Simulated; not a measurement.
Results of a calculation; reference values are marked as such.
Question: These are the eigenvalues of the occupied orbitals of an atom or ion with whole-number occupations (hartree). Code: a radial shooting solver on a logarithmic mesh with Libxc functionals. Model: non-relativistic Kohn-Sham, LDA (Slater exchange, Perdew-Wang correlation), spin-unpolarised, spherical densities, point nucleus.

| orbital | eigenvalue |
|---|---|
| 1s | -3308.710 |
| 2s | -586.7229 |
| 2p | -567.5028 |
| 3s | -162.2857 |
| 3p | -152.9784 |
| 3d | -135.5674 |
| 4s | -56.41265 |
| 4p | -52.19607 |
| 4d | -44.35763 |
| 4f | -33.58529 |
| 5s | -27.38041 |

Which element is it, and in what charge state? The configuration may be excited.

Answer: Z = 87, francium, charge +26: Fr26+ in [Kr] 4d10 4f14 5s1. The list shows which subshells hold electrons but not how many an open one holds; the 1s level, -3308.7 hartree, gives Z - s = 81.3 by -(Z - s)^2/2, which with screening narrows Z to a few neighbours, and the depths of the outer levels then fix element, charge and occupations together.

The run behind this took 0.14 s on one thread (processor not recorded).
